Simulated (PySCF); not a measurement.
Input for PySCF:
```python
from pyscf import gto, scf, dft

mol = gto.M(
    atom='''
O     1.563969    0.104799    0.024944
Si    0.089692    0.004763    0.000983
O    -1.422691   -0.090539   -0.020970
H    -2.385908   -0.180762   -0.045551
''',
    basis='3-21g',
    charge=1,
    spin=0,
    verbose=4,
)

mf = dft.RKS(mol)
mf.xc = 'wb97x'
mf.kernel()
mf.analyze()
```

Give the HOMO energy at the level WB97X/3-21G run with PySCF.

-18.71 eV

Give the HOMO-LUMO gap at the level WB97X/3-21G.

10.98 eV

Estimate the total energy that WB97X/3-21G returns for this input.

-875.492866 Ry

Give the nuclear repulsion energy at the level WB97X/3-21G.

98.9516 Eh

Predict the number of basis functions from WB97X/3-21G.

33
